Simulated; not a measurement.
Input (RI-MP2/def2-QZVPPD):
A basis named .json is the Basis Set Exchange file of that set.

Input:
```yaml
crystal:
  periodic: [false, false, false]
  atoms:
    - {symbol: Mo, position_ang: [-0.00000000, -0.00000000, -0.03962015]}
    - {symbol: H, position_ang: [0.00000000, 0.00000000, 1.66404644]}
basis:
  gaussian:
    orbitals: def2-QZVPPD.json
    fitting: {mean_field: def2-universal-jkfit, correlation: def2-QZVPPD-RIFIT.json}
total_charge: 1
magnetization: {spin_polarized: true, initial_magnetization: 4}
correlation: {method: mp2, electrons: outside_noble_gas}
```

End of the output:

```
integrals: 0.04 GiB planned
273 factors; integrals over basis functions are off by at most 2.4e0 eV
317 factors; integrals over basis functions are off by at most 1.9e0 eV
mean field: 0.17 GiB planned
mean field evaluation 1: about -1844.3333 eV, gradient 1.7e1 eV
mean field evaluation 2: about -1845.3119 eV, gradient 5.2e0 eV
mean field evaluation 4: about -1845.5162 eV, gradient 1.0e0 eV
mean field evaluation 8: about -1845.5754 eV, gradient 5.2e-3 eV
mean field evaluation 16: about -1846.5473 eV, gradient 4.0e-1 eV
mean field evaluation 32: about -1845.5754 eV, gradient 2.8e-6 eV
mean field evaluation 64: about -1845.6683 eV, gradient 2.8e-2 eV
mean field -1846.56413244 eV, -67.8599802209 hartree, gradient 5.4e-7 eV, S^2 6.109272; 14 other end points of the search recorded, 0 dependent functions left out
4 core orbitals not correlated
reference -1846.56413244 eV, -67.8599802209 hartree; 5, 1 occupied and 105, 109 virtual orbitals, 317 factors
second order -2.55555848 eV of doubles, -0.00000000 eV of singles
Total energy: -1849.11969092 eV, -67.9538952628 hartree
```

This state (charge 1, quintet) is run at the relaxed geometry of the species with charge 0 and multiplicity 4.

The determinant is spin-contaminated: <S^2> is 6.11 against 6.00 for a pure state.
